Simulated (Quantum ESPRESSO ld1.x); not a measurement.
The radon ion Rn16+, 70 electrons, occupied as [Xe] 4f14 5d2 (the NIST ground configuration).

Method: scalar-relativistic Kohn-Sham, revPBE, spin-unpolarised, spherical densities, point nucleus; computed with ld1.x of Quantum ESPRESSO 7.5.

Energy parts (eV):
part                      energy
total                  -638739.1
kinetic                 733452.8
electron-nucleus      -1580594.3
Hartree                 219501.4
exchange-correlation    -11098.9

Orbitals (lengths in bohr, moments of r in powers of bohr; r(90%) holds 90 % of the orbital's charge):
orbital  occ.  eigenvalue (eV)      <r>      <r^2>  r(90%)       <r^4>
1s          2         -98984.5  0.01503  0.0003147  0.0277   2.775e-07
2s          2         -18293.4  0.06321   0.004745  0.0985  0.00003924
2p          6         -15554.1  0.05799   0.004118  0.0947  0.00003374
3s          2         -4729.26   0.1630    0.03042   0.239    0.001394
3p          6         -3954.92   0.1659    0.03193   0.248    0.001595
3d         10         -3216.06   0.1505    0.02648   0.233    0.001224
4s          2         -1368.29   0.3558     0.1428   0.509     0.02921
4p          6         -1114.23   0.3805     0.1643   0.550     0.03947
4d         10         -835.992   0.3965     0.1809   0.588     0.05064
4f         14         -532.635   0.4008     0.1890   0.626     0.06464
5s          2         -501.299   0.7383     0.6070    1.04      0.5080
5p          6         -420.769   0.8127     0.7371    1.15      0.7541
5d          2         -327.258   0.9163     0.9424    1.31       1.257
6s          0         -254.942    1.347      2.011    1.86       5.382
6p          0         -223.436    1.476      2.419    2.04       7.788

The highest occupied level is 5d at -327.26 eV. The density falls to 0.001 e/bohr^3 at r = 1.95 bohr.

Timing: the run behind this took 0.79 s of wall time on one thread (processor not recorded).
